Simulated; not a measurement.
Results at the PBE0-D4/def2-TZVP geometry: size of the dipole moment (ωB97M-V/def2-TZVPP) 2.11 D; LUMO energy (PBE0/def2-TZVPP) -0.43 eV; LUMO energy (PBE/def2-TZVPP) -1.52 eV.

**Question.** Which molecule gave them?
A. `C[N]1[CH2][GeH2]1`
B. `C=C1B(Cl)C1C`
C. `C/C=[N]\[GeH3]`
D. `C=N[CH2][GeH3]`

**Answer.** C. The others give `C[N]1[CH2][GeH2]1`: 1.18, -0.08, -0.91; `C=C1B(Cl)C1C`: 1.13, -2.12, -3.01; `C=N[CH2][GeH3]`: 1.47, -0.49, -1.58.

Wall time of a run on species here: PBE0-D4/def2-TZVP vibrational analysis, 2 min. It ran on 4 threads (processor not recorded). Development build of the program.
